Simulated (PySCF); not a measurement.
CH2O2, triplet, at a GFN2-xTB geometry (a higher spin typed on purpose: for a closed-shell molecule this is an excited state), atoms displaced at random by about 0.08 Å a coordinate.

Input for PySCF:
```python
from pyscf import gto, scf

mol = gto.M(
    atom='''
O     0.871284   -0.632588    0.099730
C    -0.312454   -0.235564    0.091304
O    -0.657983    0.883257   -0.118152
H     1.574924   -0.088000   -0.585333
H    -0.950273   -0.829463   -0.471751
''',
    basis='sto-3g',
    charge=0,
    spin=2,
    verbose=4,
)

mf = scf.UHF(mol)
mf.kernel()
g = mf.nuc_grad_method()
grad = g.kernel()
```

Task: What does this run give for the HOMO energy, Mulliken (on the basis functions themselves) charges in atom order, <S^2>?

Result: 
The HOMO energy comes out as -6.03 eV and the Mulliken (on the basis functions themselves) charges in atom order is O1 -0.27, C2 0.15, O3 -0.10, H4 0.16, H5 0.06. The <S^2> is 2.014.

These values belong to the state on which the SCF converged, which isn't shown to be the lowest.
